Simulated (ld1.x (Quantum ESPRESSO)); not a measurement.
Pseudopotential generation for At: TM semilocal, PBE, scalar-relativistic.

astatine (At), norm-conserving Troullier–Martins (semilocal form), made with ld1.x (Quantum ESPRESSO) 7.5 (PBE, scalar-relativistic). Core [Xe] 4f14, reference 5d10 6s2 6p5. Waves: 6s (bound): rc 1.85 bohr; 6p (bound): rc 1.60 bohr; 5d (bound): rc 1.35 bohr. Local part: the d channel. Core correction: none.

What the tests gave:

- Cutoffs needed: 90 Ry and 160 Ry (the cutoffs (Ry, on a coarse ladder) from which the occupation-weighted sum of valence levels, in a spherical-Bessel basis at the reference potential, stays within 10 and 1 mRy of its value at 400 Ry)
- Ghost test: no extra level below or beside the all-electron valence levels (s, p, d tested); the semilocal form is local in each channel, so this says nothing of the separable form that plane-wave codes build from it (spherical-Bessel basis up to 400 Ry, 20 bohr box)
- Largest excitation error: +222 meV (all-electron minus pseudo) for 5d9 6s2 6p5, out of 7 test configurations

Generation and tests took about 2.8 s on one core of a shared server CPU.
